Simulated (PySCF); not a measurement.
Work out the structure from these simulated measurements.

Elements present: C, H, N and Si. Monoisotopic mass: 161.0261 u.

| Quantity | Value |
| --- | --- |
| 13C NMR | chemical shifts (computed TMS as zero) by class: 146.9 (1 C), 145.8 (1 C) ppm [GIAO PBE0/pcSseg-1] |
| UV, first state | lowest singlet excitation: 6.21 eV (200 nm, f = 0.001) [TDDFT wB97X-D/def2-SVPD] |
| NMR, other nuclei | isotropic shieldings of nuclei other than C and H, by class: 228 (2 N), 243 (1 N), 373 (1 Si), 386 (2 Si) ppm [GIAO PBE0/pcSseg-1] |
| UV, strongest line | among the 10 lowest singlet transitions: S9 at 7.32 eV (169 nm, f = 0.496) [TDDFT wB97X-D/def2-SVPD] |
| Triplet | lowest triplet excitation (Tamm–Dancoff): 4.38 eV [TDA wB97X-D/def2-SVPD] |
| XPS | Si2p3/2 106.7, Si2p3/2 106.9 (×2), C1s 290.0, C1s 290.5, N1s 403.7 (×2), N1s 404.0, Si1s 1846.7, Si1s 1846.9 (×2) eV [ΔSCF SCAN, pcX-2 on the ionised atom, pcseg-1 elsewhere, spin-free X2C, 2p3/2 from a spin–orbit splitting computed afterwards within the 2p shell] |
| Rotational structure | rotational constants A, B, C: 2.022, 0.837, 0.629 GHz [PBE0-D3(BJ)/def2-SVP] |
| 1H NMR | chemical shifts (computed TMS as zero) by class: 6.45 (1 H), 6.38 (1 H), 6.37 (1 H), 5.41 (2 H), 5.31 (1 H), 5.26 (2 H), 0.53 (1 H), 0.04 (2 H) ppm [GIAO PBE0/pcSseg-1] |
| Dipole | 1.11 D [wB97X-D/def2-SVPD] |
| Polarisability | 119.2 au [wB97X-D/def2-SVPD] |

The electronic properties come from PySCF, for the isolated species, density fitting. Levels stand in brackets. Geometry: PBE0-D3(BJ)/def2-SVP, one conformer, isolated molecule. Each NMR value is the plain mean over a class of atoms that symmetry, rotation or inversion makes alike.

Q: Which formula fits the mass and the elements?

A: C2H11N3Si3 (calculated 161.0261). No other formula that holds each of these elements comes within 0.0003 u with a fitting electron parity and a possible valence count.

Q: What is the compound? Reason from the data.

A: Numbering: `[CH2:1]=[CH:2][SiH:3]1[NH:4][SiH2:5][NH:6][SiH2:7][NH:8]1`. Its formula, C2H11N3Si3, gives 2 degrees of unsaturation: 1 ring and 1 π bond in the structure found. 2 carbons fall into 2 classes; from least to most shielded: terminal =CH2 carbon [C1] (146.9 ppm), alkene CH carbon [C2] (145.8 ppm). Hydrogen classes from least to most shielded: 1 H on a terminal =CH2 carbon, C1 (6.45 ppm), 1 H on a terminal =CH2 carbon, C1 (6.38 ppm), 1 H on an alkene CH carbon, C2 (6.37 ppm), 2 H on 2 SiH2 silicons, Si5/Si7 (5.41 ppm), 1 H on an SiH silicon, Si3 (5.31 ppm), 2 H on 2 SiH2 silicons, Si5/Si7 (5.26 ppm), 1 H on a nitrogen bridging silicon atoms, N6 (0.53 ppm), 2 H on 2 like atoms (nitrogen bridging silicon atoms), N4/N8 (0.04 ppm). The other shieldings belong to: 228 ppm, nitrogen bridging silicon atoms [N4/N8]; 243 ppm, nitrogen bridging silicon atoms [N6]; 373 ppm, SiH silicon [Si3]; 386 ppm, SiH2 silicon [Si5/Si7]. The core levels belong to: Si2p3/2 106.7 eV, SiH silicon [Si3]; Si2p3/2 106.9 eV, SiH2 silicon [Si5/Si7]; C1s 290.0 eV, alkene CH carbon [C2]; C1s 290.5 eV, terminal =CH2 carbon [C1]; N1s 403.7 eV, nitrogen bridging silicon atoms [N4/N8]; N1s 404.0 eV, nitrogen bridging silicon atoms [N6]; Si1s 1846.7 eV, SiH silicon [Si3]; Si1s 1846.9 eV, SiH2 silicon [Si5/Si7]. One atom of each topological class was ionised and stands for its class. By its constants the optimised geometry is an asymmetric top. Structure: `C=C[SiH]1N[SiH2]N[SiH2]N1`. The assignments are read from this structure; whether some other isomer fits the data as well wasn't checked.

Timing: 4 timed runs behind this (inputs of 19 atoms) took 33 s to 7.3 min of wall time each, on one thread of Arm Neoverse V2. Of these: PBE0/pcSseg-1 NMR shielding, 33 s; PBE0-D3(BJ)/def2-SVP geometry optimisation, 3.7 min; TDDFT wB97X-D/def2-SVPD, 7.3 min. The times give a sense of scale, and aren't a controlled comparison. The hosts were shared with other jobs, which can slow a run.
